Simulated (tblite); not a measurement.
Level: GFN2-xTB in tblite, geometry and Hessian alike; calculated harmonic values, unscaled, isolated species. This tight-binding method is rough: wavenumbers can miss measured ones by several per cent, in bad cases by 10 to 20. Modes of hydrogen on silicon can be 10 to 20 % off. One conformer each. Open shells enter through the occupations alone, without spin polarisation, and single modes of such species can be off by tens of per cent. Thermal functions are those of the rigid rotor and harmonic oscillator, without mixing of conformers.

Problem. Order these by their heat capacity Cp at 500 K, highest first (J/(mol K)).
A. `FC(F)Cl`
B. `c1pcpcc1C(C)C`
C. `NC[C@]1(N2CC2)CC[SiH2]1`
D. `C[C@H](CCF)C1C[SiH2]C1`
E. `C#CC=[N]` [radical]
F. `C#CCCC[NH]` [radical]
G. `CC[C@@](C)([SiH3])[C@@H]1C[C@@H]1F`

Solution. G (293.1), D (287.0), C (280.4), B (241.1), F (171.3), E (85.2), A (76.3).

```json
{"SMILES": "CC[C@@](C)([SiH3])[C@@H]1C[C@@H]1F", "atoms": "24", "mass (u)": "146.09", "symmetry number": "1", "modes under 300 cm⁻¹": "9", "ZPE (kJ/mol)": "522.1", "S translation (J/(mol K))": "181.8", "S rotation": "130.3", "S vibration": "243.2", "S spin": "0.0", "S": "555.2", "Cp": "293.1"}
{"SMILES": "C[C@H](CCF)C1C[SiH2]C1", "atoms": "24", "mass (u)": "146.09", "symmetry number": "1", "modes under 300 cm⁻¹": "8", "ZPE (kJ/mol)": "529.6", "S translation (J/(mol K))": "181.8", "S rotation": "132.4", "S vibration": "244.6", "S spin": "0.0", "S": "558.7", "Cp": "287.0"}
{"SMILES": "NC[C@]1(N2CC2)CC[SiH2]1", "atoms": "23", "mass (u)": "142.09", "symmetry number": "1", "modes under 300 cm⁻¹": "7", "ZPE (kJ/mol)": "503.0", "S translation (J/(mol K))": "181.4", "S rotation": "129.0", "S vibration": "216.9", "S spin": "0.0", "S": "527.4", "Cp": "280.4"}
{"SMILES": "CC(C)c1cpcpc1", "atoms": "19", "mass (u)": "156.03", "symmetry number": "1", "modes under 300 cm⁻¹": "8", "ZPE (kJ/mol)": "392.4", "S translation (J/(mol K))": "182.6", "S rotation": "132.4", "S vibration": "203.5", "S spin": "0.0", "S": "518.5", "Cp": "241.1"}
{"SMILES": "C#CCCC[NH]", "atoms": "14", "mass (u)": "82.07", "symmetry number": "1", "modes under 300 cm⁻¹": "5", "ZPE (kJ/mol)": "296.3", "S translation (J/(mol K))": "174.6", "S rotation": "118.9", "S vibration": "134.2", "S spin": "5.8", "S": "433.4", "Cp": "171.3"}
{"SMILES": "C#CC=[N]", "atoms": "6", "mass (u)": "52.02", "symmetry number": "1", "modes under 300 cm⁻¹": "2", "ZPE (kJ/mol)": "90.6", "S translation (J/(mol K))": "168.9", "S rotation": "101.6", "S vibration": "46.7", "S spin": "5.8", "S": "322.9", "Cp": "85.2"}
{"SMILES": "FC(F)Cl", "atoms": "5", "mass (u)": "85.97", "symmetry number": "1", "modes under 300 cm⁻¹": "0", "ZPE (kJ/mol)": "55.9", "S translation (J/(mol K))": "175.2", "S rotation": "111.2", "S vibration": "32.4", "S spin": "0.0", "S": "318.8", "Cp": "76.3"}
```

Entropies and Cp are for 500 K and 1 bar.

Timing: 6 of the runs behind this (GFN2-xTB harmonic vibrations; inputs of 6 to 24 atoms) took 0.04 to 4.6 s of wall time each (median 0.91 s), on one thread of various AMD EPYC, Arm Neoverse and Intel Xeon processors. The hosts were shared with other jobs.
